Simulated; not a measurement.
C2H6GeO can be A, `C=[CH][GeH2][OH]`, or B, `[CH3][GeH2][CH]=O`.

Gas-phase electronic energies from the program, PBE0-D4/def2-TZVP geometries. CCSD(T)/CBS adds triple-zeta CCSD(T) − MP2 to the extrapolated MP2 energy (def2 sets, frozen cores). Functionals use def2-TZVPP. B3LYP here is the variant with VWN-RPA as its local correlation; programs differ in this. For Ge outer-core shells are correlated without core-valence functions, which leaves a few kJ/mol of doubt a bond. Scalar relativity is left out up to krypton. Each species was taken in one conformer, which may not be the lowest.

A:

Z-matrix (Å, degrees):
```
Ge
C 1 1.938
O 1 1.785 2 108.4
H 1 1.544 2 110.6 3 -120.4
H 1 1.535 2 112.8 3 115.1
C 2 1.328 1 121.7 3 -8.1
H 2 1.088 1 118.9 3 171.6
H 3 0.959 1 112.2 2 -74.6
H 6 1.087 2 122.0 1 179.7
H 6 1.086 2 121.5 1 -0.6
```

B:

Z-matrix (Å, degrees):
```
C
Ge 1 1.944
H 1 1.090 2 110.7
H 1 1.090 2 109.7 3 120.5
H 1 1.090 2 109.8 3 -120.5
C 2 2.006 1 108.3 3 180.0
H 2 1.542 1 112.5 3 -61.1
H 2 1.542 1 112.5 3 61.0
O 6 1.201 2 121.8 1 0.2
H 6 1.117 2 118.6 1 -179.8
```

(1) Which is lower in electronic energy at CCSD(T)/CBS, and by how much? (Best estimate.)

(2) Give E(B) − E(A) in kJ/mol with ωB97M-V, PBE-D4, B3LYP-D4, CCSD/def2-TZVPP, B2PLYP, CCSD(T)/def2-TZVPP, HF/def2-TZVPP. (Best estimate.)

Largest T1 diagnostic: 0.013.

Answers

(1) The calculation gave: A, by 60.1 kJ/mol.

(2) The calculation gave: ωB97M-V 51.1, PBE-D4 36.4, B3LYP-D4 47.2, CCSD/def2-TZVPP 56.5, B2PLYP 51.3, CCSD(T)/def2-TZVPP 55.5, HF/def2-TZVPP 59.7. None reverses the order clearly.

From PBE to PBE0 (25 % exact exchange), in def2-TZVPP and without D4, E(B) − E(A) moves by +8.8 kJ/mol.

Wall-clock times of runs on species here (10 atoms): PBE-D4/def2-TZVPP single point (2 runs), 1.9 to 2.3 s each; PBE0-D4/def2-TZVPP single point (2 runs), 2.3 to 2.9 s each; B3LYP-D4/def2-TZVPP single point (2 runs), 3.4 to 4.8 s each; wB97M-V/def2-TZVPP single point (2 runs), 8.5 to 11 s each; PBE0-D4/def2-TZVP relaxation (2 runs), 21 to 69 s each; CCSD(T)/def2-TZVPP single point (2 runs), 1.8 to 2.4 min each. They ran on 4 threads of Arm Neoverse V1 or Arm Neoverse V2. The hosts were shared, so the times are rough. The program was a development build.
